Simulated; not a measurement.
Ionisation ladder of fluorine, from F to F3+. Each ion is in the ground configuration listed by NIST, and IE = E(next ion) - E(this ion). All-electron calculation, non-relativistic Kohn-Sham, TPSS, spin-polarised, spherical densities, point nucleus; open shells are filled with parallel spins first; meta-GGA in the generalised Kohn-Sham scheme. Program: a radial shooting solver on a logarithmic mesh with Libxc functionals.

species  configuration  E (hartree)  IE, Delta-SCF (eV)  -e(HOMO) (eV)     HOMO  <r> HOMO (bohr)  IE, NIST (eV)       kind  error (eV)
F         [He] 2s2 2p5    -99.76026              17.791         10.242  2p down             1.13         17.423       exp.      +0.368
F+        [He] 2s2 2p4    -99.10647              34.587         25.824  2p down             1.01         34.971       exp.      -0.383
F2+       [He] 2s2 2p3    -97.83540              63.427         51.918    2p up            0.880         62.708  semi-emp.      +0.719
F3+       [He] 2s2 2p2    -95.50451              87.979         75.342    2p up            0.819          87.18  semi-emp.      +0.804

Reference values: NIST Atomic Spectra Database (exp. = measured, semi-emp. = semi-empirical, theory = theoretical value adopted there). Errors are taken from the NIST values before rounding. The ionisation energy per charge of the ion left behind rises most, in proportion, at F2+ ([He] 2s2 2p3), from 17.294 to 21.142 eV. Against the entries that are not theoretical the mean signed error is +0.8 % and the largest +2.1 %. Open shells are spherical and high-spin; term and fine-structure splittings are not resolved.

Timing: 5 timed runs behind this took 0.11 to 0.14 s of wall time each (median 0.11 s), on one thread (processor not recorded).
